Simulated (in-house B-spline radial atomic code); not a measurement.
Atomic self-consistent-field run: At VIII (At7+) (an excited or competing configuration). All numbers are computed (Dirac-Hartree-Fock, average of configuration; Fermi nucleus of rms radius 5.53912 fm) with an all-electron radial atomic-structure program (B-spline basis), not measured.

Command:
```bash
python run_scf.py task.json out
```
Settings (nuclear radius in fm, mass in u):
```
Z                85
configuration    [Xe] 4f13 5d10 8g1
hamiltonian      dirac
method           hf
spin_polarised   False
nucleus          fermi
rms_radius       5.53912
atomic_mass      209.98715
speed_of_light   137.035999084
```

Output (hartree, bohr):
```
 radial grid: 72 intervals, B-splines of order 8, outer radius 39.4805 bohr

 iter        energy (Eh)    residual
    1      -22875.467113    1.22e+00
    2      -22886.489943    3.28e-01
    3      -22888.269580    1.02e-01
    4      -22888.376237    3.84e-02
    5      -22888.388901    7.46e-03
    6      -22888.389797    3.15e-03
    7      -22888.389925    1.53e-04
    8      -22888.389925    1.96e-05
    9      -22888.389925    1.40e-06
   10      -22888.389925    9.61e-08

 total energy                    -22888.38992
 kinetic                           26976.2690
 electron-nucleus                 -57869.5731
 electron-electron                  8004.9142

 first-order corrections (not in the total)
   Gaunt                            31.5176
   retardation                      -3.3399
   frequency dependence             -0.6760
   self-energy                      24.2730
   Uehling                          -5.4027
   Wichmann-Kroll                    0.2609
   recoil                            0.0353

 orbital      occ     eigenvalue          <r>       <r^2>       <1/r>       r_max    small
 1s1/2      2.000     -3546.6309    0.0152882 0.000325272     107.136    0.009303  1.06e-01
 2s1/2      2.000      -652.4509    0.0635634  0.00485206     26.6738     0.05453  2.46e-02
 2p1/2      2.000      -626.4877    0.0520344  0.00340458     26.5817     0.03971  2.47e-02
 2p3/2      4.000      -530.8147    0.0612934  0.00457739     20.7902     0.04773  2.15e-02
 3s1/2      2.000      -165.4949     0.165057    0.031325      9.7794      0.1534  8.37e-03
 3p1/2      2.000      -153.8040     0.155933   0.0284384     9.67553      0.1428  8.30e-03
 3p3/2      4.000      -131.9759     0.172647   0.0346483     8.16271      0.1588  7.38e-03
 3d3/2      4.000      -113.1550     0.149874   0.0263687     8.04402      0.1232  7.24e-03
 3d5/2      6.000      -108.6069     0.154913   0.0280441     7.71536      0.1275  6.99e-03
 4s1/2      2.000       -43.8859     0.361938    0.147882     4.16425      0.3435  2.92e-03
 4p1/2      2.000       -38.7188     0.362238    0.149294     4.05454      0.3407  2.83e-03
 4p3/2      4.000       -33.1511     0.395184    0.177402     3.55443      0.3718  2.50e-03
 4d3/2      4.000       -24.7625      0.39643      0.1812     3.36213      0.3619  2.29e-03
 4d5/2      6.000       -23.7103     0.406945    0.190702     3.24825      0.3714  2.21e-03
 5s1/2      2.000       -11.8199     0.785635    0.689311     1.76443      0.7345  8.23e-04
 5p1/2      2.000        -9.8703     0.825237    0.763709     1.65936      0.7626  7.48e-04
 5p3/2      4.000        -8.6837     0.897766    0.902696     1.48632      0.8297  6.50e-04
 4f5/2      5.571       -12.7946     0.407583    0.196036     2.94028      0.3241  1.85e-03
 4f7/2      7.429       -12.5443     0.413003    0.201143     2.89775      0.3284  1.82e-03
 5d3/2      4.000        -5.7128      1.02654     1.19216     1.27431      0.9182  4.98e-04
 5d5/2      6.000        -5.5403      1.05504     1.25831     1.23299      0.9435  4.73e-04
 8g7/2      0.444        -0.5103      10.4353     123.766    0.133931       11.92  1.55e-05
 8g9/2      0.556        -0.5105      10.4301      123.65    0.134034       11.91  1.55e-05
```

Time taken, with all properties: 1.2 s on 1 thread of Intel(R) Xeon(R) 6975P-C, with other jobs on the host.

For the Dirac Hamiltonian the kinetic term is c α·p + (β - 1)c².
